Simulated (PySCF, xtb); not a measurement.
B(F)3(HOMe) (CH₄BF₃O), SMILES OC.B(F)(F)F (of its parts, which are bonded in the computed structure), neutral, multiplicity 1.

Harmonic wavenumbers (cm⁻¹) from GFN2-xTB (xtb) at its own minimum, in rising order: 59, 159, 164, 264, 277, 348, 407, 436, 527, 683, 811, 1032, 1037, 1132, 1187, 1227, 1266, 1399, 1445, 1462, 3002, 3013, 3051, 3440.

Task: What does PySCF with PBE-D3(BJ)/def2-SVP give at its own minimum? (The exact figures need the calculation; the answer reports its results.)

Result: 37, 159, 175, 278, 294, 363, 453, 483, 605, 648, 825, 1025, 1049, 1135, 1267, 1284, 1342, 1405, 1416, 1432, 2989, 3094, 3122, 3677. Paired by order, the mean absolute difference is 42 cm⁻¹ and the zero-point energies are 39.8 and 40.8 kcal/mol.
